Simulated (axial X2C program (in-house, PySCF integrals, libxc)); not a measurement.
# Working with the constants of DbS

A bond curve at the PBE0 level, with spin–orbit coupling, was computed with an in-house all-electron X2C program for linear molecules (integrals from PySCF) (basis Db dyall-v3z [15s16p12d9f2g], S dyall-v3z [8s7p2d1f] (cores contracted in-house)) for the state Ω = 3/2 (⟨Sz⟩ = -0.46, ⟨Lz⟩ = 1.96 at PBE0). Its fit gives Re = 2.1734 Å, ωe = 536.9 cm⁻¹, ωexe = 1.16 cm⁻¹ and αe = 3.616e-04 cm⁻¹; the masses are 268.0000 and 31.9721 u. Two-component means X2C with spin–orbit coupling and atomic mean-field Coulomb and Gaunt terms.

Find the reduced mass, Be and the force constant.

From the PBE0 values: μ = 28.5644 u. Be = 16.8576/(μ Re²) = 0.1249 cm⁻¹. k = 5.8918×10⁻⁷ μ ωe² = 4.85 mdyn/Å.

The dipole moment p changes by 4.32 D/Å at Re. What harmonic infrared intensity follows?

I = 42.256 × (dp/dR)²/μ = 28 km/mol.

Estimate De from a Morse curve and compare with the computed well depth of 5.680 eV to Db + S.

De(Morse) = ωe²/(4ωexe) = 7.703 eV against 5.680 eV computed, a ratio of 1.36. The extrapolation overshoots: the well softens faster than a Morse curve, or the lowest atomic limit lies below the one to which the curve heads.

Estimate the centrifugal constant by the Kratzer relation.

D = 4Be³/ωe² = 2.71e-08 cm⁻¹.

Where do the fundamental and the first overtone lie?

ν(1←0) = ωe − 2ωexe = 534.6 cm⁻¹; ν(2←0) = 2ωe − 6ωexe = 1066.8 cm⁻¹.

The state is one determinant whose occupation by symmetry is held fixed; it was picked as the lowest of a PBE0 search that is not exhaustive. De is counted from the lowest determinant-based energies of the atoms at the same level, without counterpoise correction. Density functionals use the spin component along the axis (collinear). In 2c an atomic determinant is not the ground J level, so De misses part of the atomic spin–orbit lowering. This holds for PBE0. The functionals have no current-density term, which raises determinants with orbital currents, atoms included.

Time and hardware: the run behind this (2 atoms in its input) took 20 s on one thread (processor not recorded).
